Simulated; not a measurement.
PBE against PBE0 for H4S2Si2 (SMILES [SiH2]1[SiH2]SS1), multiplicity 1. Each level is taken at its own relaxed geometries (where no basis is named, def2-TZVP; correlated levels with the program's default frozen cores; DFT functionals carry a dispersion term only where D3 is named).

The structure compared is the lowest at PBE0 among those that both levels reach and that pass the checks made (modes over 15 cm⁻¹, clear bonding, no singlet with degenerate open orbitals and, where defined, T1 under 0.022 for singlets or 0.03 for open shells and <S²> within 0.1 of the pure value). Its geometry at PBE0:

```xyz
8

Si     1.1518    -0.3068     0.0937
Si    -1.1641    -0.2337     0.1396
S     -0.8754     1.8789    -0.2297
S      0.9509     1.4219    -1.1924
H      1.7912     0.0241     1.3954
H      1.9182    -1.3922    -0.5736
H     -1.8109    -0.9278    -1.0061
H     -1.9615    -0.4642     1.3732
```
Charge 0, spin multiplicity 1.

```
quantity                                                          PBE   PBE0    MP2  PBE − PBE0
--------------------------------------------------------------  -----  -----  -----  ----------
C2v saddle (mode on H/S atoms) above the C2 minimum (kcal/mol)    1.1    1.0    1.8        +0.2
mean Si–H bond (Å)                                              1.498  1.487  1.479      +0.011
mean Si–Si bond (Å)                                             2.327  2.317  2.320      +0.010
mean S–S bond (Å)                                               2.139  2.114  2.123      +0.025
mean S–Si bond (Å)                                              2.181  2.164  2.170      +0.017
highest mode (cm⁻¹)                                              2160   2229   2294         -69
harmonic zero-point energy (kcal/mol)                           22.90  23.77  24.42       -0.87
```

Energy differences are electronic, without zero-point terms. The ab initio and DFT runs are restricted. MP2 started from a stationary point reached with PBE0/def2-TZVP. Only some starts were tried; other isomers or loose complexes may lie lower. Modes are matched by rank, not by symmetry. 

PBE0 is itself an approximate functional, so these are differences between two approximations. Differences are taken before rounding.
Bonds are judged by distance (1.2 times the sum of covalent radii, 1.32 for bridging hydrogen, 1.5 where pieces are held stiffly; atoms across a flat four-ring of two O, N, S or halogen bridges, and doubly bridged s-block atoms, are not joined).
